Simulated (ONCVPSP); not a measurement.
Scattering properties, ONCV potential for potassium

* Element: potassium (K)
* Generator: ONCVPSP 4.0.1
* Type: optimised norm-conserving Vanderbilt (ONCV)
* Functional: PBEsol
* Relativity: scalar-relativistic
* Frozen core: [Ar]
* Valence charge: 1
* Reference configuration: 4s0.75 4p0.25
* Partial waves: 4s: rc 3.00 bohr, ncon 4, nbas 9, qcut 1.8 1/bohr, 2 projectors, debl 0.5 Ha; 4p: rc 4.00 bohr, ncon 5, nbas 8, qcut 1.9 1/bohr, 3 projectors, debl 2.1 Ha; d scattering state at 0.1 Ha: rc 4.40 bohr, ncon 5, nbas 8, qcut 2.2 1/bohr, 1 projector
* Local potential: polynomial inside 1.95 bohr (lpopt 5, dvloc0 3 Ha)
* Core correction: Teter function, fcfact 4.75, rcfact 1.05

The phase is arctan(r·R′/R) of the radial function R(r), unwrapped; energies in Ha, scanned from -2 to 5 Ha. A pole is an energy at which the radial function vanishes at the test radius. The pseudo phase is shifted by a multiple of π to meet the all-electron one at the reference energy, and phase errors are pseudo minus all-electron; the curves can meet again beyond the range given. Levels narrower than the energy grid can be missing from the lists of poles.

**Question.** For each channel, where are the poles, and over which energies does the pseudopotential scatter like the atom?

**Answer.**

| channel | radius (bohr) | reference energy (Ha) | poles, all-electron | poles, pseudo | unbroken range about the reference energy with phases within 0.05 rad | phase error 1 Ha above the reference energy (rad) |
| --- | --- | --- | --- | --- | --- | --- |
| s | 3.05 | -0.09 | -1.29, 1.08, 4.39 | 0.97, 1.74, 4.39 | -1.1 to 1.0 | -0.018 |
| p | 4.06 | -0.04 | -0.70, 0.58, 2.27, 4.70 | 0.54, 2.27, 4.61 | -0.6 to 0.9 | -0.077 |
| d | 4.47 | 0.10 | 0.13, 0.84, 2.15, 4.00 | 0.13, 1.30, 3.29 | 0.0 to 0.2 | +0.206 |

Phases in the p channel:

```tsv
E (Ha)	all-electron	pseudo
-1.98	1.425	-1.716
-1.62	1.406	-1.734
-1.26	1.377	-1.761
-0.90	1.320	-1.807
-0.54	-1.882	-1.904
-0.18	-2.296	-2.303
0.18	-4.307	-4.319
0.54	-4.693	-4.713
0.90	-4.896	-4.951
1.26	-6.466	-6.885
1.62	-7.670	-7.679
1.98	-7.799	-7.799
2.34	-7.866	-7.867
2.70	-7.936	-7.943
3.06	-8.110	-8.161
3.42	-10.366	-10.509
3.78	-10.854	-10.860
4.14	-10.936	-10.936
4.50	-10.977	-10.981
4.86	-11.010	-11.056
```

Run time: the ONCVPSP run behind this needed 5.1 s on one thread (processor not recorded).
